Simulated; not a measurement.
Values are calculated unless marked as measured or tabulated.
Species: Th32+. Configuration: [Kr] 4d10 4f12 (the NIST ground configuration). Level of theory: Dirac Kohn-Sham, BLYP, spin-unpolarised, spherical densities, finite nucleus; open shells fill j = l - 1/2 first; Fermi nuclear charge, rms radius 5.7848 fm (a radial shooting solver on a logarithmic mesh with Libxc functionals).

Normalised radial functions P(r) = r R(r) (large component), r in bohr:

r,4p1/2
0.001021,0.0478
0.001151,0.0535
0.001298,0.0600
0.001475,0.0679
0.001663,0.0764
0.001875,0.0861
0.002114,0.0971
0.002384,0.1098
0.002688,0.1243
0.003055,0.1421
0.003444,0.1614
0.003883,0.1834
0.004378,0.2085
0.004936,0.2371
0.00561,0.2719
0.006326,0.3089
0.007132,0.3503
0.008042,0.3963
0.009067,0.4469
0.01031,0.5056
0.01162,0.5641
0.0131,0.6249
0.01477,0.6859
0.01665,0.7443
0.01893,0.7996
0.02134,0.8396
0.02406,0.8621
0.02713,0.8601
0.03059,0.8261
0.03449,0.7524
0.0392,0.6229
0.0442,0.4496
0.04983,0.2263
0.05618,-0.0403
0.06335,-0.3358
0.072,-0.6565
0.08118,-0.9281
0.09153,-1.1321
0.1032,-1.2280
0.1164,-1.1807
0.1322,-0.9490
0.1491,-0.5640
0.1681,-0.0479
0.1895,0.5402
0.2137,1.1211
0.2429,1.6375
0.2739,1.9498
0.3088,2.0554
0.3482,1.9569
0.3925,1.6963
0.4426,1.3412
0.503,0.9408
0.5672,0.6083
0.6395,0.3528
0.721,0.1816
0.8129,0.0820
0.9239,0.0298
1.042,0.0098
1.175,0.0027

4p1/2: eigenvalue -2061.1 eV, 2 radial nodes at r = 0.0552, 0.170 bohr, <r> = 0.324 bohr, 90 % of the charge inside 0.469 bohr.

Run time: the run behind this took 0.12 s of wall time on one thread (processor not recorded).
